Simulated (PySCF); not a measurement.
C4H9O2Si, charge +1, singlet, geometry from GFN2-xTB (a state made from the parent by changing its charge), with bond 8-1 at 1.8 times its length; SA2-CASSCF(6,4)/STO-3G in PySCF.

Input for PySCF:
```python
from pyscf import gto, scf, mcscf
import numpy

mol = gto.Mole()
mol.atom = '''
    C    -2.79271159   -0.69444662    0.03638591
    C    -1.54641956   -1.15417692    0.14272447
    Si   -0.01862376   -0.10990661    0.01661561
    O     1.47551872   -0.57044977    0.13089995
    C     2.33945546   -1.67656822    0.33381650
    O    -0.29432980    1.40526607   -0.23259673
    C     0.30495471    2.67814046   -0.42241790
    H    -3.19613398    1.17715527   -0.27283769
    H    -3.63764218   -1.35941364    0.12032521
    H    -1.38961284   -2.21420744    0.31630634
    H     2.16623755   -2.11345041    1.31634769
    H     3.36008961   -1.30014330    0.27455511
    H     2.17993837   -2.42738348   -0.43877221
    H     1.38825411    2.62495077   -0.34080594
    H     0.02298077    3.03694886   -1.41202133
    H    -0.09386303    3.34983641    0.33737172
'''
mol.basis = 'sto-3g'
mol.charge = 1
mol.verbose = 4
mol.build()

mf = scf.RHF(mol)
mf.kernel()
mc = mcscf.CASSCF(mf, 4, 6)
mc.fix_spin_(ss=0.0)
mc = mc.state_average_([0.5, 0.5])
mc.kernel()
```

Task: What does PySCF print? Leave out banner, timings and long lists.

Result: 
```
PySCF version 2.14.0

[INPUT] verbose = 4
[INPUT] num. atoms = 16
[INPUT] num. electrons = 62
[INPUT] charge = 1
[INPUT] spin (= nelec alpha-beta = 2S) = 0
[INPUT] symmetry False subgroup None
[INPUT] Mole.unit = angstrom
[INPUT] Symbol           X                Y                Z      unit          X                Y                Z       unit  Magmom
[...]
nuclear repulsion = 369.493857898395
number of shells = 32
number of NR pGTOs = 144
number of NR cGTOs = 48
basis = sto-3g
ecp = {}

******** <class 'pyscf.scf.hf.RHF'> ********
method = RHF
initial guess = minao
damping factor = 0
level_shift factor = 0
DIIS = <class 'pyscf.scf.diis.CDIIS'>
diis_start_cycle = 1
diis_space = 8
diis_damp = 0
SCF conv_tol = 1e-09
SCF conv_tol_grad = None
SCF max_cycles = 50
direct_scf = True
direct_scf_tol = 1e-13
Set gradient conv threshold to 3.16228e-05
Initial guess from minao.
init E= -588.903242025357
[...]
cycle= 1 E= -587.627498403529  delta_E= 1.28  |g|= 0.582  |ddm|=  4.9
[...]
cycle= 2 E= -587.744503669275  delta_E= -0.117  |g|= 0.227  |ddm|= 1.11
[...]
cycle= 3 E= -587.761585183703  delta_E= -0.0171  |g|= 0.0388  |ddm|= 0.344
[...]
cycle= 4 E= -587.762367588166  delta_E= -0.000782  |g|= 0.0089  |ddm|= 0.0851
[...]
cycle= 5 E= -587.762406693299  delta_E= -3.91e-05  |g|= 0.00323  |ddm|= 0.0188
[...]
cycle= 6 E= -587.762410301803  delta_E= -3.61e-06  |g|= 0.000919  |ddm|= 0.00444
[...]
cycle= 7 E= -587.762411123131  delta_E= -8.21e-07  |g|= 0.000349  |ddm|= 0.00254
[...]
cycle= 8 E= -587.762411222413  delta_E= -9.93e-08  |g|= 7.78e-05  |ddm|= 0.00107
[...]
cycle= 9 E= -587.762411227716  delta_E= -5.3e-09  |g|= 2.14e-05  |ddm|= 0.000231
[...]
cycle= 10 E= -587.76241122811  delta_E= -3.94e-10  |g|= 7.12e-06  |ddm|= 6.46e-05
[...]
Extra cycle  E= -587.76241122814  delta_E= -2.97e-11  |g|= 2.97e-06  |ddm|= 1.52e-05
converged SCF energy = -587.76241122814

******** <class 'pyscf.mcscf.addons.StateAverageCASSCF'> ********
CAS (3e+3e, 4o), ncore = 28, nvir = 16
max_cycle_macro = 50
max_cycle_micro = 4
conv_tol = 1e-07
conv_tol_grad = None
orbital rotation max_stepsize = 0.02
orbital rotation threshold for CI restart = 0.01
augmented hessian ah_max_cycle = 30
augmented hessian ah_conv_tol = 1e-12
augmented hessian ah_linear dependence = 1e-14
augmented hessian ah_level shift = 1e-08
augmented hessian ah_start_tol = 2.5
augmented hessian ah_start_cycle = 3
augmented hessian ah_grad_trust_region = 3
kf_trust_region = 3
kf_interval = 4
ci_response_space = 4
[...]
CASCI E = -587.629373758067  S^2 = 0.0000000
[...]
               |grad[o]|=0.00875  |ddm|=0.0057  |maxRot[o]|=0.301
macro iter   6 ( 21 JK    4 micro), CASSCF E = -587.664013537128  dE = -4.04967387e-04  S^2 = 0.0000000
               |grad[o]|=0.0109  |ddm|=0.00297  |maxRot[o]|=0.121
macro iter   7 ( 17 JK    4 micro), CASSCF E = -587.664340201860  dE = -3.26664733e-04  S^2 = 0.0000000
               |grad[o]|=0.00773  |ddm|=0.00152  |maxRot[o]|=0.116
macro iter   8 (  7 JK    2 micro), CASSCF E = -587.664586094030  dE = -2.45892170e-04  S^2 = 0.0000000
               |grad[o]|=0.00491  |ddm|=0.00255  |maxRot[o]|=0.0697
macro iter   9 (  7 JK    2 micro), CASSCF E = -587.664769742558  dE = -1.83648528e-04  S^2 = 0.0000000
               |grad[o]|=0.00349  |ddm|=0.00168  |maxRot[o]|=0.0697
macro iter  10 (  7 JK    2 micro), CASSCF E = -587.664879751554  dE = -1.10008996e-04  S^2 = 0.0000000
               |grad[o]|=0.00224  |ddm|=0.000962  |maxRot[o]|=0.0697
macro iter  11 ( 15 JK    4 micro), CASSCF E = -587.664780397506  dE =  9.93540476e-05  S^2 = 0.0000000
               |grad[o]|=0.00112  |ddm|=0.00169  |maxRot[o]|=0.0874
macro iter  12 ( 21 JK    4 micro), CASSCF E = -587.664799905548  dE = -1.95080413e-05  S^2 = 0.0000000
               |grad[o]|=0.00146  |ddm|=0.000677  |maxRot[o]|=0.029
macro iter  13 (  7 JK    2 micro), CASSCF E = -587.664857958228  dE = -5.80526807e-05  S^2 = 0.0000000
               |grad[o]|=0.000862  |ddm|=0.000354  |maxRot[o]|=0.0383
macro iter  14 (  7 JK    2 micro), CASSCF E = -587.664901955751  dE = -4.39975227e-05  S^2 = 0.0000000
               |grad[o]|=0.000606  |ddm|=0.000372  |maxRot[o]|=0.0517
macro iter  15 (  4 JK    1 micro), CASSCF E = -587.664909363823  dE = -7.40807184e-06  S^2 = 0.0000000
               |grad[o]|=0.000242  |ddm|=0.000336  |maxRot[o]|=0.0313
macro iter  16 (  3 JK    1 micro), CASSCF E = -587.664909373231  dE = -9.40769951e-09  S^2 = 0.0000000
               |grad[o]|=4.38e-05  |ddm|=6.17e-05  |maxRot[o]|=0.000753
1-step CASSCF converged in  16 macro (221 JK  48 micro) steps
CASSCF canonicalization
Density matrix diagonal elements [1.99429299 1.94429632 1.50544333 0.55596736]
CASSCF energy = -587.664909373231
CASCI E = -587.664909373231  E(CI) = -8.64601457768708  S^2 = 0.0000000
CASCI state-averaged energy = -587.664909373231
CASCI energy for each state
  State 0 weight 0.5  E = -587.779369160227 S^2 = 0.0000000
  State 1 weight 0.5  E = -587.550449586234 S^2 = 0.0000000
```
